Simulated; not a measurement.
Abridged output of a molecular run:

```
Functional definition: HF
1545 factors; integrals over basis functions are off by at most 9.6e-4 eV
mean field evaluation 1: about -62832.9428 eV, gradient 3.9e1 eV
mean field evaluation 2: about -62833.1423 eV, gradient 3.9e1 eV
mean field evaluation 4: about -62837.0030 eV, gradient 4.7e0 eV
mean field evaluation 8: about -62837.0814 eV, gradient 2.9e-1 eV
mean field -62837.08164881 eV, -2309.2201580899 hartree, gradient 2.7e-6 eV, S^2 0.000000; 0 other end points of the search recorded, 0 dependent functions left out
16 core orbitals not correlated: weight in the atoms' cores, before any rotation towards them, 1.000 or more for the frozen orbitals, at most 0.000 for the correlated occupied ones
reference -62837.08164881 eV, -2309.2201580899 hartree; 17, 17 occupied and 231, 231 virtual orbitals, 1545 factors
second order -20.52907845 eV of doubles, -0.00000000 eV of singles
cycle   1  -20.79668264 eV  change   -2.7e-1 eV  update   1.2e-1
cycle   2  -21.50807925 eV  change   -7.1e-1 eV  update   3.6e-2
cycle   3  -21.64608522 eV  change   -1.4e-1 eV  update   2.0e-2
cycle   4  -21.63139308 eV  change    1.5e-2 eV  update   5.3e-3
cycle   5  -21.63093385 eV  change    4.6e-4 eV  update   3.2e-3
cycle   6  -21.63131415 eV  change   -3.8e-4 eV  update   1.1e-3
cycle   7  -21.63114454 eV  change    1.7e-4 eV  update   5.1e-4
cycle   8  -21.63119172 eV  change   -4.7e-5 eV  update   1.2e-4
cycle   9  -21.63123478 eV  change   -4.3e-5 eV  update   3.8e-5
cycle  10  -21.63122104 eV  change    1.4e-5 eV  update   1.1e-5
perturbative correction -0.84180603 eV, -0.0309358009 hartree
Total energy: -62859.55467588 eV, -2310.0460266019 hartree
```

Its atoms:

Cartesian coordinates in Å:
```
C -0.397 -1.389 -0.300
N -0.035 -0.041 0.124
Si 0.518 1.025 -1.115
Ga -0.176 0.445 1.890
H 0.454 -1.913 -0.753
H -1.207 -1.377 -1.040
H -0.737 -1.990 0.548
H 0.832 2.339 -0.501
H -0.517 1.202 -2.176
H 1.735 0.484 -1.789
H -0.700 -0.684 2.837
H 0.229 1.899 2.275
```

(1) Which basis set was used?
A. def2-SVP
B. cc-pV(D+d)Z
C. def2-TZVPP
D. def2-QZVPP

(2) Write the keys of the input that set method, charge and spin (a neutral closed shell needs none for the last two).

Results:

(1) C. It gives 264 functions.

(2) 
```yaml
correlation: {method: ccsd_t}
```

Wall times of runs on this molecule (12 atoms): CCSD(T)/def2-SVP single point, 8 s; CCSD(T)/def2-TZVPP single point, 3.5 min. They ran on 4 threads of Arm Neoverse V2. The hosts were shared with other jobs. The program was a development build.
